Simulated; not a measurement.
Valence configurations of the bohrium ion Bh3+ (all share [Rn]). All-electron calculation, Dirac Kohn-Sham, PBE, spin-unpolarised, spherical densities, finite nucleus; open shells fill j = l - 1/2 first; Fermi nuclear charge, rms radius 5.97 fm (estimated from 0.836 A^(1/3) + 0.57 fm). Program: a radial shooting solver on a logarithmic mesh with Libxc functionals. Energies are relative to 5f14 6d4; eigenvalues in eV.

| valence | E (eV) | e(5f5/2) | e(5f7/2) | e(6d3/2) | e(6d5/2) | e(7p1/2) |
|---|---|---|---|---|---|---|
| 5f14 6d4 | 0.000 | -65.586 | -61.498 | -31.496 | - | - |
| 5f13 6d4 7s1 | 33.999 | -74.028 | -69.807 | -34.756 | - | - |
| 5f13 6d4 7p1 | 41.521 | -75.040 | -70.819 | -35.557 | - | -25.575 |
| 5f12 6d4 7p2 | 90.574 | -84.694 | -80.337 | -39.667 | - | -27.432 |
| 5f12 6d6 | 73.392 | -78.264 | -73.920 | -35.085 | -32.574 | - |
| 5f13.5 6d4 7s0.5 | 16.190 | -69.773 | -65.619 | -33.113 | - | - |
| 5f14 6d3 7s1 | 1.059 | -68.064 | -63.970 | -33.125 | - | - |
| 5f14 6d3.5 7s0.5 | 0.460 | -66.815 | -62.724 | -32.305 | - | - |
| 5f13.5 6d4 7p0.5 | 19.836 | -70.285 | -66.131 | -33.518 | - | -24.622 |
| 5f13 6d5 | 34.384 | -71.910 | -67.694 | -33.318 | -31.012 | - |

NIST lists [Rn] 5f14 6d4 as the ground configuration; this level of theory agrees among the configurations tried. The energies are those of spherical spin-averaged densities, not of single terms.

Cost: 10 timed runs behind this took 0.27 to 0.29 s of wall time each (median 0.28 s), on one thread (processor not recorded).
